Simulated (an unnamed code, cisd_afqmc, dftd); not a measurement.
System: CH₃N₂S, charge 0, doublet. CH3N2S (SMILES [NH]C(N)=S, doublet).
B3LYP-D3(BJ)/def2-TZVP minimum from the unnamed code:
```xyz
7

N      0.7831    -1.2633    -0.4891
C     -0.0761    -0.4187    -0.0003
N     -1.3346    -0.8113     0.3012
S      0.3893     1.2403     0.0808
H      1.7433    -0.9409    -0.4030
H     -1.5980    -1.7513     0.0501
H     -2.0578    -0.1179     0.3771
```
Charge 0, spin multiplicity 2.

Property: enthalpy of formation at 298 K (by atomisation, with harmonic B3LYP-D3(BJ) thermal terms and the atoms' measured values of the G2/97 table; no spin-orbit terms), in kcal/mol. UHF or UKS for unpaired electrons; spin-orbit terms are left out. Cores are frozen in correlated methods. Rows without X2C or -DK are non-relativistic. AFQMC is phaseless with a CISD trial state; ± is one standard error, without the phaseless bias. Outlying blocks are dropped, and bars are widened where a walk drifts. Over all cases where full CI ran beside it in this data, AFQMC minus full CI had a median of +0.1 mEh and passed +0.4 mEh in a tenth of the cases. CBS(X,Y): correlation extrapolated as X^-3, Hartree-Fock from the larger set (Q,5: extrapolated as (X+1)exp(-9√X)). A bracket is a step between two methods taken in the basis named. The functionals are non-relativistic, so their misses hold any scalar relativity. Double hybrids freeze cores in their MP2 part. '+ core + X2C': CCSD(T) terms for core correlation (cc-pwCVTZ, 1s frozen past Ne) and scalar relativity (cc-pVTZ-DK). Where a partner has so few electrons that a lower coupled-cluster level is exact, that level stands in. The UHF reference of CH3N2S ([NH]C(N)=S, doublet) is spin-contaminated (<S^2> up to 0.20 over the pure value in the sets run).

```
level                                                                                  program  enthalpy of formation at 298 K (kcal/mol)
-------------------------------------------------------------------------  -------------------  -----------------------------------------
HF/cc-pV(Q+d)Z                                                                         unnamed                                      274.0
B2PLYP-D3(BJ)/def2-TZVPD                                                       unnamed + dftd3                                       50.8
B2GP-PLYP-D4/def2-TZVPD                                                        unnamed + dftd4                                       58.5
CCSD(T)/CBS(cc-pV(T+d)Z,cc-pV(Q+d)Z) + core + X2C                                      unnamed                                       49.9
AFQMC/CISD/cc-pV(T+d)Z                                                              cisd_afqmc                                 75.4 ± 0.5
CCSD(T)/CBS(cc-pV(Q+d)Z,cc-pV(5+d)Z) + [AFQMC/CISD - CCSD(T)]/cc-pV(T+d)Z  unnamed + cisd_afqmc                                 50.5 ± 0.5
```
